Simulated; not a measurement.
Rb III, configuration [Ar] 3d10 4s2 4p5. Calculated with a radial shooting solver on a logarithmic mesh with Libxc functionals: scalar-relativistic Kohn-Sham, LDA (Slater exchange, VWN5 correlation), spin-polarised, spherical densities, finite nucleus; open shells are filled with parallel spins first (spin-orbit coupling, left out, can overturn this in heavy ions); Fermi nuclear charge, rms radius 4.2036 fm.

Unscreened Slater integrals over Kohn-Sham orbitals (hartree). They are taken over the spin-up orbitals. Empty in this configuration: 5s.

F0(4p,4p): 0.55233
F2(4p,4p): 0.29016
F0(4p,4s): 0.58856
G1(4p,4s): 0.39472
F0(4p,3d): 0.71811
F2(4p,3d): 0.15531
G1(4p,3d): 0.051400
G3(4p,3d): 0.048218
F0(4p,5s): 0.31144
G1(4p,5s): 0.029425
F0(4s,4s): 0.63416
F0(4s,3d): 0.80883
G2(4s,3d): 0.068661
F0(4s,5s): 0.31729
G0(4s,5s): 0.018109
F0(3d,3d): 1.7424
F2(3d,3d): 0.84126
F4(3d,3d): 0.53073
F0(3d,5s): 0.34299
G2(3d,5s): 0.0099763
F0(5s,5s): 0.25191

Derived for the open shells (J is the average intra-shell exchange parameter used in DFT+U). 4p: J = F2/5 = 0.05803 hartree.

The calculation behind this took 0.19 s (wall time) on one thread (processor not recorded).
